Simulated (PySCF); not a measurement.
C4H7Cl, SMILES CC(C)=CCl. Atoms are numbered in the order given.

```xyz
12

C      0.7501     2.1639     0.0000
C      0.0272     0.8502     0.0000
C     -1.4664     0.9056     0.0000
C      0.7328    -0.2876     0.0000
Cl     0.0413    -1.8744     0.0000
H      1.8420     2.0385     0.0000
H      0.4722     2.7612     0.8848
H      0.4722     2.7612    -0.8848
H     -1.9137    -0.0961     0.0000
H     -1.8312     1.4541    -0.8845
H     -1.8312     1.4541     0.8845
H      1.8249    -0.3014     0.0000
```
Charge 0, spin multiplicity 1.

The structure is a stationary point at PBE0-D3(BJ)/def2-SVP.

Method: CAM-B3LYP/def2-TZVP (PySCF).

ESP charges are fitted to the potential on shells at 1.4 to 2.0 van der Waals radii. Atomic charges (e):

```
atom  Mulliken  meta-Löwdin    IAO  ESP fit  Löwdin
----  --------  -----------  -----  -------  ------
C1       -0.34        -0.32  -0.41    -0.71   -0.26
C2        0.00         0.04   0.03     0.56   -0.26
C3       -0.34        -0.34  -0.42    -0.54   -0.27
C4       -0.10        -0.15  -0.20    -0.48   -0.46
Cl5      -0.10        -0.06  -0.04    -0.06    0.35
H6        0.12         0.11   0.14     0.18    0.13
H7        0.13         0.12   0.14     0.19    0.13
H8        0.13         0.12   0.14     0.19    0.13
H9        0.14         0.13   0.15     0.15    0.13
H10       0.12         0.12   0.15     0.15    0.13
H11       0.12         0.12   0.15     0.15    0.13
H12       0.13         0.13   0.16     0.24    0.13
```

Question: Give the Mayer and Wiberg (Löwdin basis) orders of the bonds. (Estimate from the structure and the level; the computed values follow.)

Answer: 
```
bond    Mayer  Wiberg
------  -----  ------
C1–C2    0.94    1.23
C2–C3    0.96    1.24
C2–C4    1.86    1.98
C4–Cl5   1.12    1.70
C1–H6    0.98    0.89
C1–H7    0.97    0.89
C1–H8    0.97    0.89
C3–H9    0.98    0.89
C3–H10   0.97    0.89
C3–H11   0.97    0.89
C4–H12   0.96    0.87
```
